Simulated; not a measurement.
Dispersion coefficients C6 (hartree bohr^6) between ground-configuration atoms and ions, from the Casimir-Polder integral (3/pi) of alpha_A(iw) alpha_B(iw). Calculated with a radial shooting solver on a logarithmic mesh with Libxc functionals: scalar-relativistic Kohn-Sham, LDA (Slater exchange, VWN5 correlation), spin-polarised, spherical densities, finite nucleus; open shells are filled with parallel spins first (spin-orbit coupling, left out, can overturn this in heavy ions); Fermi nuclear charge, rms radius of each element as measured or else 0.836 A^(1/3) + 0.57 fm. Response by self-consistent Sternheimer equations with the Hartree and adiabatic LDA kernel, the relativistic mass of each level held fixed and spin-orbit coupling left out. For heavy and open-shell atoms this level of theory can miss by tens of per cent.

\begin{tabular}{lrrrrrrrrr}
C6 & As & Se+ & Pd3+ & Cd & Pb+ & Cf & O & Ni & Sg2+ \\ \hline
As & 281.7 &  &  &  &  &  &  &  &  \\
Se+ & 153.1 & 87.52 &  &  &  &  &  &  &  \\
Pd3+ & 63.43 & 39.20 & 20.66 &  &  &  &  &  &  \\
Cd & 331.9 & 177.9 & 73.76 & 395.5 &  &  &  &  &  \\
Pb+ & 249.1 & 139.8 & 62.11 & 292.6 & 225.9 &  &  &  &  \\
Cf & 658.7 & 337.4 & 132.2 & 800.7 & 567.4 & 1699 &  &  &  \\
O & 68.01 & 39.62 & 18.48 & 79.02 & 63.10 & 148.0 & 18.13 &  &  \\
Ni & 307.2 & 161.5 & 64.50 & 367.4 & 267.2 & 754.5 & 71.12 & 343.7 &  \\
Sg2+ & 217.2 & 124.3 & 57.18 & 254.2 & 199.8 & 484.8 & 56.56 & 230.3 & 178.2 \\
\end{tabular}

Static polarisabilities (bohr^3): As ([Ar] 3d10 4s2 4p3) 33.19, Se+ ([Ar] 3d10 4s2 4p3) 14.20, Pd3+ ([Kr] 4d7) 4.504, Cd ([Kr] 4d10 5s2) 44.66, Pb+ ([Hg] 6p1) 26.50, Cf ([Rn] 5f10 7s2) 118.4, O ([He] 2s2 2p4) 5.995, Ni ([Ar] 3d8 4s2) 43.90, Sg2+ ([Rn] 5f14 6d3 7s1) 21.16. The combination rule 2 Ca Cb / ((alpha_b/alpha_a) Ca + (alpha_a/alpha_b) Cb) gives 306.2 for As-Ni, against 307.2 from the integral.

Run times: 9 timed runs behind this took 0.22 to 2 s of wall time each (median 0.86 s), on one thread (processor not recorded).
